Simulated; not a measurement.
Reactions of C3H7FSi, SMILES `C=C(F)C[SiH3]`.

Isolated molecules relaxed with PBE0-D4/def2-TZVP; ΔE leaves out vibrations. CBS: MP2 limit from def2 TZ/QZ plus the TZ coupled-cluster correction, frozen cores. This one scheme is used for every species. One conformer a species, not always the lowest.

Order these by ΔE at CCSD(T)/CBS, lowest first. (Estimate.)
A. `C=C(F)C[SiH3]` + `[CH3][AlH][OH]` → `[CH3][AlH][O]C[SiH3]` + `C=CF`
B. `C=C(F)C[SiH3]` → `C=C(C)F` + `[SiH2]`
C. `C=C(F)C[SiH3]` → `C=C(C)[SiH2]F`
D. `C=C(F)C[SiH3]` → `FC/C=C/[SiH3]`
E. `C=C(F)C[SiH3]` + H₂ → `C=C(C)F` + SiH₄
F. `C=C(F)C[SiH3]` + H₂ → `C=CC[SiH3]` + H–F

C (-200.8 kJ/mol), F (-85.0 kJ/mol), E (-28.0 kJ/mol), D (+17.4 kJ/mol), A (+95.5 kJ/mol), B (+228.0 kJ/mol).

Largest T1 diagnostic: 0.014, for `[SiH2]`.

Wall-clock times of runs on species here: PBE0-D4/def2-TZVP vibrational analysis (9 runs), 0.15 s to 3.1 min each. They ran on 2 to 4 threads of Arm Neoverse N1 or Arm Neoverse V1 (where recorded). Some shared hosts; development build.
